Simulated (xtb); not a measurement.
xtb input (GFN-FF):

```bash
xtb mol.xyz --gfnff --opt tight --chrg 0 --uhf 0
```
mol.xyz:
```
4

F     -0.36500306     2.11422448    -0.00486541
In    -0.03482947     0.20174437    -0.00046427
Cl    -1.86766504    -1.19812138     0.02730979
Cl     2.16129277    -0.50267242    -0.02339579
```

Output:

```
           -------------------------------------------------
          |                Calculation Setup                |
           -------------------------------------------------

          ==================== Thresholds ====================
          CN  :   150.00000
          rep :   500.00000
          disp:  2500.00000
          HB1 :   250.00000
          HB2 :   450.00000

          Pauling EN used:
          Z : 9  EN :  3.98
          Z :17  EN :  3.16
          Z :49  EN :  1.78
          electric field strengths (au): 0.000

           -------------------------------------------------
          |           Force Field Initialization            |
           -------------------------------------------------

          distances ...
          ----------------------------------------
          generating topology and atomic info file ...
          pair mat ...
          computing topology distances matrix with Floyd-Warshall algo ...
          making topology EEQ charges ...
          #fragments for EEQ constrain: 1
          ----------------------------------------
          generating topology and atomic info file ...
          pair mat ...
          computing topology distances matrix with Floyd-Warshall algo ...
          making topology EEQ charges ...
          #fragments for EEQ constrain: 1
          rings ...
          # BATM   0
          # H in HB   0
          doing iterative Hueckel for 3 subsystem(s) ...

  atom   neighbors  erfCN metchar sp-hybrid imet pi  qest     coordinates
    1  F       1    0.97   0.00         0    0    0  -0.223   -0.689756    3.995305   -0.009194
    2  In      3    2.78   0.01         2    1    0   0.253   -0.065818    0.381242   -0.000877
    3  Cl      1    0.97   0.00         0    0    0  -0.015   -3.529375   -2.264121    0.051608
    4  Cl      1    0.97   0.00         0    0    0  -0.015    4.084251   -0.949913   -0.044212

          #atoms :   4
          #bonds :   3
          #angl  :   3
          #tors  :   0
          #nmol  :   1
          #optfrag :   1
           -------------------------------------------------
          |                   G F N - F F                   |
          |          A general generic force-field          |
          |                  Version 1.0.3                  |
           -------------------------------------------------
          Number of HB bonds (bound hydrogen)     0
          Number of HB bonds (unbound hydrogen)   0
          Number of XB bonds                      0

[...]
   maximum displ.:     0.0027161 α      in ANC's #2, #4, #6, ...

   *** GEOMETRY OPTIMIZATION CONVERGED AFTER 5 ITERATIONS ***

------------------------------------------------------------------------
 total energy gain   :        -0.0007288 Eh       -0.4573 kcal/mol
 total RMSD          :         0.1130278 a0        0.0598 Å
 total power (kW/mol):        -0.3826704 (step)-3453.1368 (real)
------------------------------------------------------------------------

 ANCopt (total)                0 d,  0 h,  0 min,  0.001 sec
 optimizer setup                ...        0 min,  0.000 sec ( 12.551%)
 model hessian                  ...        0 min,  0.000 sec ( 13.734%)
 ANC generation                 ...        0 min,  0.000 sec ( 10.605%)
 coordinate transformation      ...        0 min,  0.000 sec (  2.174%)
 single point calculation       ...        0 min,  0.000 sec ( 16.227%)
 optimization log               ...        0 min,  0.000 sec ( 11.437%)
 hessian update                 ...        0 min,  0.000 sec (  0.893%)
 rational function              ...        0 min,  0.000 sec ( 13.212%)

================
 final structure:
================
4
 xtb: 6.7.1
F           -0.37522090299269        2.17340977885836       -0.00500161159318
In          -0.04434775046875        0.25687756774691       -0.00059114667943
Cl          -1.83756708003585       -1.25178869360486        0.02718673011746
Cl           2.15093093349729       -0.56332360300041       -0.02300965184485

 Bond Distances (Angstroems)
 ---------------------------
F1-In2=1.9449        In2-F1=1.9449        In2-Cl3=2.3436       In2-Cl4=2.3436       Cl3-In2=2.3436       Cl4-In2=2.3436
 In F  Rav=1.9449 sigma=0.0000  Rmin=1.9449  Rmax=1.9449     1
 In Cl Rav=2.3436 sigma=0.0000  Rmin=2.3436  Rmax=2.3436     2

 selected bond angles (degree)
 --------------------
Cl3-In2-F1=120.28              Cl4-In2-F1=120.28              Cl4-In2-Cl3=119.44

 selected dihedral angles (degree)
 ---------------------------------

           -------------------------------------------------
          |                Final Singlepoint                |
           -------------------------------------------------
         :::::::::::::::::::::::::::::::::::::::::::::::::::::
         ::                     SUMMARY                     ::
         :::::::::::::::::::::::::::::::::::::::::::::::::::::
         :: total energy              -0.208498507571 Eh    ::
         :: gradient norm              0.000121330069 Eh/a0 ::
         ::.................................................::
         :: bond energy               -0.198824968504 Eh    ::
         :: angle energy               0.000002462616 Eh    ::
         :: torsion energy             0.000000000000 Eh    ::
         :: repulsion energy           0.018287860028 Eh    ::
         :: electrostat energy        -0.026252922883 Eh    ::
         :: dispersion energy         -0.001710938828 Eh    ::
         :: HB energy                  0.000000000000 Eh    ::
         :: XB energy                  0.000000000000 Eh    ::
         :: bonded atm energy          0.000000000000 Eh    ::
         :: external energy            0.000000000000 Eh    ::
         :: add. restraining           0.000000000000 Eh    ::
         :: total charge               0.000000000000 e     ::
         :::::::::::::::::::::::::::::::::::::::::::::::::::::

           -------------------------------------------------
          |                Property Printout                |
           -------------------------------------------------

molecular dipole:
                 x           y           z       tot (Debye)
 q only:        0.118      -0.682       0.002       1.758
           -------------------------------------------------
          |                Geometry Summary                 |
           -------------------------------------------------

      molecular mass/u    :      204.7223649
   center of mass at/Å    :       -0.0054261       0.0314301      -0.0000723
  moments of inertia/u·Å² :        0.1601554E+03   0.2904415E+03   0.4505969E+03
rotational constants/cm⁻¹ :        0.1052579E+00   0.5804140E-01   0.3741178E-01

 * 3 selected distances

     #   Z          #   Z                                           value/Å
     1   9 F        2  49 In                                      1.9448889 (min)
     2  49 In       3  17 Cl                                      2.3436045 (max)
     2  49 In       4  17 Cl                                      2.3436045

 * 2 distinct bonds (by element types)

   Z      Z             #   av. dist./Å        max./Å        min./Å
   9 F   49 In          1     1.9448889     1.9448889     1.9448889
  17 Cl  49 In          2     2.3436045     2.3436045     2.3436045

optimized geometry written to: xtbopt.xyz

           -------------------------------------------------
          | TOTAL ENERGY               -0.208498507571 Eh   |
          | GRADIENT NORM               0.000121330069 Eh/α |
           -------------------------------------------------
########################################################################
[WARNING] Runtime exception occurred
-1- gfnff_setup: Could not read topology file.
########################################################################

------------------------------------------------------------------------
------------------------------------------------------------------------
 total:
Note: The following floating-point exceptions are signalling: IEEE_UNDERFLOW_FLAG IEEE_DENORMAL
normal termination of xtb
 SCF:
 ANC optimizer:
```
